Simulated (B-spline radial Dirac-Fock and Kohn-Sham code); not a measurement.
Core and valence levels of Th⁵²⁺

System: thorium as Th⁵²⁺ in the configuration 1s2 2s2 2p6 3s2 3p6 3d10 4s2 4p6 4d2; nuclear rms radius 5.7848 fm (A = 232).

Calculated with a radial atomic solver, using Dirac-Fock ΔSCF + Breit + QED. No correlation. Energies are counted from the vacuum level.

All terms are in eV, carry their sign (relaxation lowers the binding energy) and add up to the binding energy; ⟨r⟩ is the mean radius of the orbital in the initial state.

```csv
subshell,−ε (Koopmans),relaxation,Gaunt,retardation,self-energy,vacuum polarisation,binding energy,⟨r⟩ (bohr)
1s,113188.0,-66.03,-495.70,48.23,-312.38,75.53,112437.6,0.014
2s,23383.5,-26.56,-60.95,4.82,-50.37,11.68,23262.1,0.058
2p1/2,22607.8,-31.81,-100.94,9.73,-3.87,1.24,22482.1,0.047
2p3/2,19166.3,-26.59,-65.24,15.09,-4.57,-0.36,19084.6,0.057
3s,7894.7,-6.56,-13.25,1.13,-12.16,2.79,7866.6,0.150
3p1/2,7551.1,-7.53,-21.41,1.82,-1.25,0.33,7523.1,0.141
3p3/2,6729.5,-6.06,-13.72,3.30,-1.26,-0.11,6711.7,0.158
3d3/2,6194.6,-8.12,-9.90,0.96,0.77,-0.13,6178.1,0.136
3d5/2,6026.2,-7.51,-7.17,1.06,0.34,-0.12,6012.8,0.141
4s,3668.8,-0.94,-4.37,0.46,-3.93,0.91,3660.9,0.304
4p1/2,3505.9,-1.07,-6.82,0.65,-0.39,0.11,3498.4,0.299
4p3/2,3238.3,-0.86,-4.41,1.17,-0.41,-0.04,3233.8,0.324
4d,2981.4,-0.94,-2.49,0.45,0.15,-0.04,2978.5,0.317
```

For the deepest level, K (1s), the Breit terms make up -0.398 % of the binding energy, QED -0.211 % and orbital relaxation -0.059 %.

Spin-orbit splittings: 2p 3397.5 eV, 3p 811.4 eV, 3d 165.3 eV, 4p 264.6 eV.

Going to the tabulated ground configuration of the next ion removes an electron from N4,5 (4d), computed at 2978.5 eV. NIST lists 3013 ± 4 eV as the ionisation energy of this species (theoretical), +34.48 eV from the computed value. Where a p, d or f shell is open in either ion the computed value averages over both j values and all terms, while the table refers to the lowest levels; that difference holds spin-orbit splitting (largest in heavy or highly charged ions), term energies where several electrons share open shells, and correlation, and it can reach 10 % or more.
